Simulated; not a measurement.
Consider the substitution at a C–C bond: `CC[Si]Cl` + `O[CH2][GaH2]` → `CO[CH2][GaH2]` + `C[Si]Cl`.

Computed with an electronic-structure code on PBE0-D4/def2-TZVP structures; ΔE is electronic, products minus reactants. CCSD(T)/CBS is the MP2 limit (def2-TZVPP, def2-QZVPP) plus CCSD(T) − MP2 in def2-TZVPP, frozen cores. Functionals use def2-TZVPP. For Ga outer-core shells are correlated without core-valence functions, which leaves a few kJ/mol of doubt a bond. Scalar relativity is left out up to krypton. Each species was taken in one conformer, which may not be the lowest.

Problem. Is it downhill or uphill in electronic energy at CCSD(T)/CBS, and by how much? (An estimate is asked.)

Solution. Computed: Uphill: ΔE = +0.25 eV.

Problem. What do these levels give: PBE-D4, PBE0-D4, r2SCAN, SCS-MP2/def2-QZVPP, MP2/CBS(def2), CCSD/CBS(def2)? (An estimate is asked.)

Solution. The program gave: PBE-D4 0.23, PBE0-D4 0.25, r2SCAN 0.21, SCS-MP2/def2-QZVPP 0.24, MP2/CBS(def2) 0.30, CCSD/CBS(def2) 0.25 eV.

Largest T1 diagnostic among the species: 0.012.

Leaving LDA and LC-ωPBE aside and taking each functional with its dispersion term where it has one, the values, not all of them listed here, spread over 0.08 eV, from BLYP-D4 to PBE-QIDH. At CCSD(T), def2-SVP lies −0.07 eV from the extrapolated value and def2-TZVPP −0.03 eV.

Wall-clock times of runs on species here (6 to 11 atoms): LC-wPBE/def2-TZVPP single point (2 runs), 1.8 to 2.7 s each; PBE0-D4/def2-TZVP vibrational analysis (4 runs), 64 s to 2.5 min each. They ran on 2 to 4 threads of Arm Neoverse V1 or Intel Xeon Platinum 8488C (where recorded). Some hosts were shared with other jobs. The program was a development build.
